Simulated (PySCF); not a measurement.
LiAt: frontier orbitals

TPSS at R = 2.506 Å; PySCF, scalar-relativistic core potentials, basis sets Li cc-pVDZ, At cc-pVDZ-PP with ECP60. State: ¹Σ⁺ (singlet), closed shell. Only the outer orbitals are listed, counted within each symmetry, core potentials removing the inner ones.

| orbital | occ. | ε (eV) | on Li (%) | main shells (%) |
| --- | --- | --- | --- | --- |
| 5σ | 2 | -17.34 | 4 | 96 At s |
| 6σ | 2 | -5.85 | 21 | 78 At p, 12 Li s, 8 Li p |
| 3π | 2 | -5.04 | 7 | 93 At p |
| 3π | 2 | -5.04 | 7 | 93 At p |
| 7σ | 0 | -1.97 | 97 | 76 Li s, 22 Li p |
| 4π | 0 | -0.39 | 96 | 96 Li p |
| 4π | 0 | -0.39 | 96 | 96 Li p |

**Question.** Which are the highest filled and the lowest empty level, where do they sit, and how wide is the gap?

**Answer.** Highest filled 3π at -5.04 eV (in %: 93 At p); lowest empty 7σ at -1.97 eV (in %: 76 Li s, 22 Li p); the gap at TPSS is 3.07 eV.

| Quantity | Value |
| --- | --- |
| bond order (Mayer) | 1.27 |
| ⟨S²⟩ | 0.000 |
| charge on Li (Mulliken, basis-dependent) | 0.22 |
| charge on Li (Löwdin, basis-dependent) | 0.18 |
| dipole moment (positive dipole means Li(−)At(+)) | -6.72 D |

These are scalar-relativistic numbers at best; spin–orbit coupling would shift them, the dissociation energy most.
